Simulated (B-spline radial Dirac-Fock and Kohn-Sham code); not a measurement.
## Hs⁹²⁺: scattering cross sections and density moments

System: Hs⁹²⁺, [Ne] 3s2 3p4 (predicted ground configuration).

The computed values come from a B-spline atomic structure program: Dirac-Fock orbitals of the configuration average with a finite nucleus.

- Sum of ⟨r⟩: 1.022 bohr
- Sum of ⟨r²⟩: 0.1042 bohr²
- Sum of ⟨1/r⟩: 721.42 per bohr
- Langevin diamagnetic susceptibility: -0.0825 × 10⁻⁶ cm³/mol
- Lamb shielding (α²/3)Σ⟨1/r⟩: 12810 ppm

Coherent scattering is the Thomson cross section weighted by f₀², without anomalous dispersion; incoherent scattering is Klein-Nishina weighted by S. The Lamb formula is the non-relativistic shielding expression. Electron correlation is left out. A dash stands where the photon energy is too low for the impulse approximation behind that column.

```csv
hν (keV),coherent (b),incoherent (b),incoherent per electron (b)
1,170.2,–,–
5,169.0,–,–
8.0478,166.9,–,–
20,151.4,–,–
30,133.0,–,–
200,19.52,4.299,0.269
500,4.521,3.937,0.246
1000,1.321,3.141,0.196
```

Incoherent scattering overtakes coherent scattering between 500 and 1000 keV.
